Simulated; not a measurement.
Someone proposes this structure and relaxes it. C3H9OSi (intended: SMILES CO[Si](C)C), every atom displaced at random, sigma 0.30 A.

```xyz
14

C      2.2762    -0.6852     0.3841
O      1.3207     0.5685    -0.6020
Si    -0.5274     0.4619    -1.7522
C     -1.1883     0.9338     1.0587
C     -1.2581    -1.2759    -0.9578
H      1.6751    -1.2959    -0.1435
H      1.8102     0.0750     1.1142
H      2.9656    -0.9217     0.6371
H     -1.7552     2.1218     0.3808
H     -0.5929     1.5987     1.3542
H      0.1254     2.7177     0.7921
H     -1.0704    -1.8654     0.5644
H     -0.9628    -1.8605    -1.6525
H     -2.8181    -0.5728    -1.1777
```
Charge 0, spin multiplicity 2.

Does this structure survive relaxation with PBE/def2-TZVP, unrestricted as run, and what comes out?

After 53 energy evaluations the energy has fallen by 2202.0 kJ/mol and the intended bonds are there. Against the start: Newly counted as bonds: C1–O2 (1.86 → 1.42 Å), O2–Si3 (2.18 → 1.68 Å), Si3–C4 (2.93 → 1.88 Å), C4–H9 (1.48 → 1.10 Å), C4–H11 (2.23 → 1.10 Å), C5–H12 (1.64 → 1.10 Å), C5–H14 (1.73 → 1.10 Å). The end point (C1): minimum.

Final geometry:
Bond lengths (Å): C1–O2 1.422, C1–H6 1.104, C1–H7 1.104, C1–H8 1.099, O2–Si3 1.676, Si3–C4 1.883, Si3–C5 1.894, C4–H9 1.099, C4–H10 1.102, C4–H11 1.098, C5–H12 1.103, C5–H13 1.099, C5–H14 1.100; angles (°): O2–C1–H6 111.6, O2–C1–H7 111.8, O2–C1–H8 108.0, H6–C1–H7 108.5, H6–C1–H8 108.5, H7–C1–H8 108.4, C1–O2–Si3 124.0, O2–Si3–C4 104.5, O2–Si3–C5 111.0, C4–Si3–C5 111.5, Si3–C4–H9 110.6, Si3–C4–H10 110.2, Si3–C4–H11 110.9, H9–C4–H10 108.5, H9–C4–H11 108.3, H10–C4–H11 108.3, Si3–C5–H12 110.4, Si3–C5–H13 112.1, Si3–C5–H14 109.9, H12–C5–H13 108.4, H12–C5–H14 108.3, H13–C5–H14 107.6.

At the end point <S²> = 0.75. On the way the run lingered on a plateau 10.25 kJ/mol above its end. Bonds are judged by distance (1.2 times the sum of covalent radii, 1.32 for bridging hydrogen, 1.5 where pieces are held stiffly; atoms across a flat four-ring of two O, N, S or halogen bridges, and doubly bridged s-block atoms, are not joined).

The first relaxation and Hessian took about 13 core-minutes (a rough figure).
